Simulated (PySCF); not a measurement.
Isomers of C9H9ClO, mass 168.034 u with the commonest isotopes. The calculation used PBE0/pcSseg-1 in PySCF (dipole) on a GFN2-xTB geometry, gas phase. One conformer each, none proved a minimum here; rigid rotors.

Question: Order these by rotational constant C, largest first.
A. `[O:1]=[C:2]([Cl:3])[CH2:4][CH2:5][c:6]1[cH:7][cH:8][cH:9][cH:10][cH:11]1` with O1–C2–C4–C5 14°, C2–C4–C5–C6 72°, C4–C5–C6–C7 75°
B. `[CH3:1][c:2]1[cH:3][cH:4][c:5]([C:6](=[O:7])[Cl:8])[cH:9][c:10]1[CH3:11]` with C4–C5–C6–O7 180°
C. `[CH3:1][CH2:2][c:3]1[cH:4][cH:5][c:6]([C:7](=[O:8])[Cl:9])[cH:10][cH:11]1` with C1–C2–C3–C4 89°, C5–C6–C7–O8 -1° (4-ethylbenzoyl chloride)
D. `[CH3:1][c:2]1[cH:3][cH:4][c:5]([C:6](=[O:7])[Cl:8])[c:9]([CH3:10])[cH:11]1` with C4–C5–C6–O7 174° (2,4-dimethylbenzoyl chloride)

Answer: A (497.7 MHz), D (472.0 MHz), B (438.3 MHz), C (407.6 MHz).

Question: Order these by out-of-plane moment Σ m c² = (Ia + Ib − Ic)/2, largest first.
A. `[CH3:1][c:2]1[cH:3][cH:4][c:5]([C:6](=[O:7])[Cl:8])[cH:9][c:10]1[CH3:11]` with C4–C5–C6–O7 180°
B. `[CH3:1][CH2:2][c:3]1[cH:4][cH:5][c:6]([C:7](=[O:8])[Cl:9])[cH:10][cH:11]1` with C1–C2–C3–C4 89°, C5–C6–C7–O8 -1°
C. `[O:1]=[C:2]([Cl:3])[CH2:4][CH2:5][c:6]1[cH:7][cH:8][cH:9][cH:10][cH:11]1` with O1–C2–C4–C5 14°, C2–C4–C5–C6 72°, C4–C5–C6–C7 75° (3-phenylpropionyl chloride)
D. `[CH3:1][c:2]1[cH:3][cH:4][c:5]([C:6](=[O:7])[Cl:8])[c:9]([CH3:10])[cH:11]1` with C4–C5–C6–O7 174°

Answer: C (127.25 u·Å²), B (25.06 u·Å²), D (3.66 u·Å²), A (3.11 u·Å²).

Question: Order these by dipole moment, smallest first.
A. `[CH3:1][c:2]1[cH:3][cH:4][c:5]([C:6](=[O:7])[Cl:8])[cH:9][c:10]1[CH3:11]` with C4–C5–C6–O7 180°
B. `[O:1]=[C:2]([Cl:3])[CH2:4][CH2:5][c:6]1[cH:7][cH:8][cH:9][cH:10][cH:11]1` with O1–C2–C4–C5 14°, C2–C4–C5–C6 72°, C4–C5–C6–C7 75°
C. `[CH3:1][c:2]1[cH:3][cH:4][c:5]([C:6](=[O:7])[Cl:8])[c:9]([CH3:10])[cH:11]1` with C4–C5–C6–O7 174°
D. `[CH3:1][CH2:2][c:3]1[cH:4][cH:5][c:6]([C:7](=[O:8])[Cl:9])[cH:10][cH:11]1` with C1–C2–C3–C4 89°, C5–C6–C7–O8 -1° (4-ethylbenzoyl chloride)

Answer: B (2.69 D), C (4.64 D), D (4.87 D), A (5.09 D).

```csv
SMILES,point group,Ia (u·Å²),Ib (u·Å²),Ic (u·Å²),κ,μa (D),μb (D),μc (D)
Cc1ccc(C(=O)Cl)c(C)c1,C1,279.50,798.61,1070.79,-0.76,4.61,0.47,0.01
O=C(Cl)CCc1ccccc1,C1,270.21,999.75,1015.45,-0.99,1.12,2.39,0.55
CCc1ccc(C(=O)Cl)cc1,C1,192.97,1096.96,1239.82,-0.95,4.76,1.00,0.28
Cc1ccc(C(=O)Cl)cc1C,Cs,231.62,927.63,1153.02,-0.88,4.89,1.39,0.00
```

Timing: 4 timed runs behind this (PBE0/pcSseg-1 NMR shielding; inputs of 20 atoms) took 50 s to 2.6 min of wall time each, on one thread of various Arm Neoverse and Intel Xeon processors (where recorded). Some hosts were shared with other jobs, which can slow a run.
